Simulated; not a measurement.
System: C2H7GaO2, charge 0, multiplicity 1. SMILES: C[O][GaH][O]C

Atoms: C1, O2, Ga3, O4, C5, H6, H7, H8, H9, H10, H11, H12. Bonds: C1-O2, C1-H6, C1-H7, C1-H8, O2-Ga3, Ga3-O4, Ga3-H9, O4-C5, C5-H10, C5-H11, C5-H12.

Optimised bond lengths (Å) and angles (degrees) at several levels: HF/def2-TZVP with the program; SVWN5/def2-TZVP with the program; PBE/def2-TZVP with the program; r2SCAN/def2-TZVP with the program; B3LYP-D3(BJ)/def2-TZVP with the program; PBE0/def2-TZVP with the program; wB97X-V/def2-TZVP with the program.

| coordinate | HF/def2-TZVP | SVWN5/def2-TZVP | PBE/def2-TZVP | r2SCAN/def2-TZVP | B3LYP-D3(BJ)/def2-TZVP | PBE0/def2-TZVP | wB97X-V/def2-TZVP |
|---|---|---|---|---|---|---|---|
| C1-O2 | 1.394 | 1.406 | 1.427 | [?] | 1.420 | 1.409 | 1.418 |
| C1-H6 | 1.086 | 1.105 | 1.103 | 1.095 | 1.094 | 1.095 | 1.096 |
| C1-H8 | 1.086 | 1.107 | 1.102 | 1.095 | 1.093 | 1.095 | 1.096 |
| O2-Ga3 | 1.757 | 1.760 | 1.792 | [?] | 1.779 | 1.770 | 1.769 |
| Ga3-O4 | 1.766 | 1.773 | 1.805 | [?] | 1.791 | 1.782 | 1.781 |
| Ga3-H9 | 1.555 | 1.541 | 1.556 | [?] | 1.546 | 1.547 | 1.544 |
| O4-C5 | 1.390 | 1.398 | 1.421 | [?] | 1.414 | 1.403 | 1.412 |
| C5-H12 | 1.089 | 1.110 | 1.106 | 1.099 | 1.097 | 1.099 | 1.100 |
| O2-C1-H6 | 109.9 | 109.7 | 109.3 | 109.3 | 109.3 | 109.6 | 109.4 |
| O2-C1-H8 | 112.6 | 112.9 | 113.2 | 112.9 | 112.8 | 113.1 | 112.7 |

**Question.** Fill in the missing entries.

**Answer.** 
- C1-O2, r2SCAN/def2-TZVP: 1.421
- O2-Ga3, r2SCAN/def2-TZVP: 1.771
- Ga3-O4, r2SCAN/def2-TZVP: 1.783
- Ga3-H9, r2SCAN/def2-TZVP: 1.540
- O4-C5, r2SCAN/def2-TZVP: 1.415
